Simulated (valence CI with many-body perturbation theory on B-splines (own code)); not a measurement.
# Bh101+: calculated level list

Method: configuration interaction combined with many-body perturbation theory (CI+MBPT): four valence electrons over a frozen Dirac-Fock core [He], a basis of 11 s, 11 p, 9 d, 7 f, 5 g, 2 h, 1 i functions for each j, with the one-electron correlation potential Σ1 (screened to all orders), the two-electron term Σ2, the three-electron term Σ3, Breit, model QED; selected single and double excitations, second order for the rest (own B-spline code, finite nucleus).

The last digits are not significant, and no measured levels were compared; by estimate large intervals hold to a few tenths of a per cent, small ones and those within an open d or f shell to about a per cent. Among the levels kept, up to 280 cm⁻¹ of a level comes from second order outside the variational space, and about a tenth of that is noise between levels of different J, which matters for small intervals.

Levels 1 to 45 of 47, with energies above the lowest level, (2s^2 2p1/2^2) J=0. "Leading %" is the weight of the configuration and term that name the level; weights of strongly mixed levels are sums over their largest components and can fall short. In the jj column 3d3/2^4 stands for four electrons in 3d with j = 3/2. Lifetimes count E1, E2, E3, M1 and M2 decay at the calculated energies, and are blank where another channel may lead or the interval is too uncertain; long ones can be off by a factor of two.

```tsv
No.	Configuration	Term	J	E (eV)	Leading %	Lifetime	Leading jj	Second component
1	2s²2p²	³P	0	0	67		2s^2 2p1/2^2 (100 %)	33 % 2s²2p² ¹S
2	2s²2p²	³P	1	8703	100	289 fs	2s^2 2p1/2 2p3/2 (100 %)	
3	2s²2p²	¹D	2	8714	66	9.97 ps	2s^2 2p1/2 2p3/2 (100 %)	34 % 2s²2p² ³P
4	2s2p³	³P°	2	9252	50	10.5 ps	2s 2p1/2^2 2p3/2 (100 %)	23 % 2s2p³ ⁵S°
5	2s2p³	¹P°	1	9406	33	1.41 fs	2s 2p1/2^2 2p3/2 (100 %)	28 % 2s2p³ ³D°
6	2s²2p²	³P	2	17518	66	88.6 fs	2s^2 2p3/2^2 (99 %)	33 % 2s²2p² ¹D
7	2s²2p²	¹S	0	17630	67	85.8 fs	2s^2 2p3/2^2 (99 %)	33 % 2s²2p² ³P
8	2s2p³	⁵S°	2	17931	51	5.60 fs	2s 2p1/2 2p3/2^2 (100 %)	45 % 2s2p³ ³D°
9	2s2p³	³D°	3	17971	100	5.95 fs	2s 2p1/2 2p3/2^2 (100 %)	
10	2s2p³	³P°	0	18113	100	1.84 fs	2s 2p1/2 2p3/2^2 (100 %)	
11	2s2p³	¹D°	2	18147	74	942 as	2s 2p1/2 2p3/2^2 (100 %)	21 % 2s2p³ ³D°
12	2s2p³	³S°	1	18148	54	939 as	2s 2p1/2 2p3/2^2 (100 %)	43 % 2s2p³ ³D°
13	2s2p³	³P°	1	18155	64	1.74 fs	2s 2p1/2 2p3/2^2 (100 %)	32 % 2s2p³ ¹P°
14	2p⁴	³P	2	18729	66	962 as	2p1/2^2 2p3/2^2 (99 %)	33 % 2p⁴ ¹D
15	2p⁴	¹S	0	18842	66	927 as	2p1/2^2 2p3/2^2 (99 %)	34 % 2p⁴ ³P
16	2s²2p3s	³P°	0	26650	100	578 as	2s^2 2p1/2 3s (100 %)	
17	2s²2p3s	³P°	1	26652	67	505 as	2s^2 2p1/2 3s (100 %)	33 % 2s²2p3s ¹P°
18	2s²2p3p	³D	1	26797	74	35.3 fs	2s^2 2p1/2 3p1/2 (100 %)	22 % 2s²2p3p ¹P
19	2s2p³	³P°	2	26861	50	1.88 fs	2s 2p3/2^3 (100 %)	21 % 2s2p³ ⁵S°
20	2s²2p3p	³P	0	26905	66	18.0 fs	2s^2 2p1/2 3p1/2 (99 %)	33 % 2s²2p3p ¹S
21	2s2p³	¹P°	1	27014	34	786 as	2s 2p3/2^3 (100 %)	27 % 2s2p³ ³D°
22	2s2p²3s	⁵P	1	27170	38	576 as	2s 2p1/2^2 3s (100 %)	33 % 2s2p²3s ³S
23	2s2p²3s	³P	0	27250	66	605 as	2s 2p1/2^2 3s (99 %)	32 % 2s2p²3s ¹S
24	2s2p²3p	³P°	1	27338	33	329 as	2s 2p1/2^2 3p1/2 (100 %)	19 % 2s2p²3p ⁵D°
25	2s2p²3p	³P°	0	27345	55	29.3 fs	2s 2p1/2^2 3p1/2 (100 %)	38 % 2s2p²3p ⁵D°
26	2p⁴	³P	1	27501	100	626 as	2p1/2 2p3/2^3 (100 %)	
27	2p⁴	¹D	2	27513	67	633 as	2p1/2 2p3/2^3 (100 %)	33 % 2p⁴ ³P
28	2s²2p3p	³D	2	29414	50	8.67 fs	2s^2 2p1/2 3p3/2 (100 %)	33 % 2s²2p3p ¹D
29	2s²2p3p	³P	1	29417	50	9.56 fs	2s^2 2p1/2 3p3/2 (100 %)	30 % 2s²2p3p ³S
30	2s²2p3d	³F°	2	29516	75	795 as	2s^2 2p1/2 3d3/2 (100 %)	20 % 2s²2p3d ¹D°
31	2s²2p3d	³D°	1	29544	50	86.5 as	2s^2 2p1/2 3d3/2 (100 %)	33 % 2s²2p3d ¹P°
32	2s2p²3p	³P°	2	29936	38	5.53 fs	2s 2p1/2^2 3p3/2 (99 %)	17 % 2s2p²3p ⁵P°
33	2s2p²3p	³D°	1	29951	28	663 as	2s 2p1/2^2 3p3/2 (100 %)	22 % 2s2p²3p ¹P°
34	2s2p²3d	³D	1	30042	49	830 as	2s 2p1/2^2 3d3/2 (100 %)	32 % 2s2p²3d ⁵F
35	2s2p²3d	³D	2	30044	30	727 as	2s 2p1/2^2 3d3/2 (100 %)	16 % 2s2p²3d ³F
36	2s²2p3d	³F°	3	30083	45	142 as	2s^2 2p1/2 3d5/2 (100 %)	33 % 2s²2p3d ¹F°
37	2s²2p3d	³P°	2	30083	47	142 as	2s^2 2p1/2 3d5/2 (99 %)	35 % 2s²2p3d ³D°
38	2s2p²3d	³D	3	30593	40	142 as	2s 2p1/2^2 3d5/2 (100 %)	15 % 2s2p²3d ⁵D
39	2s2p²3d	³D	2	30617	27	140 as	2s 2p1/2^2 3d5/2 (100 %)	23 % 2s2p²3d ³F
40	2s²2p3s	³P°	2	35507	99	815 as	2s^2 2p3/2 3s (99 %)	
41	2s²2p3s	¹P°	1	35523	66	423 as	2s^2 2p3/2 3s (98 %)	33 % 2s²2p3s ³P°
42	2s²2p4s	³P°	0	35632	100	812 as	2s^2 2p1/2 4s (100 %)	
43	2s²2p4s	³P°	1	35635	66	729 as	2s^2 2p1/2 4s (100 %)	33 % 2s²2p4s ¹P°
44	2s²2p4p	³D	1	35692	74	1.35 fs	2s^2 2p1/2 4p1/2 (99 %)	22 % 2s²2p4p ¹P
45	2s²2p3p	³D	2	35694	48	14.5 fs	2s^2 2p3/2 3p1/2 (97 %)	32 % 2s²2p3p ¹D
```

The ionisation energy to 2s²2p ²P°1/2 of the next ion comes out as 46103 eV (NIST: 46100 ± 500 eV (theoretical)). All 47 levels together are meant to be complete up to 35743 eV.

Run time: the calculation behind this took 2.7 min of wall time on one thread of Arm Neoverse V2. The host was shared, so the time is rough.
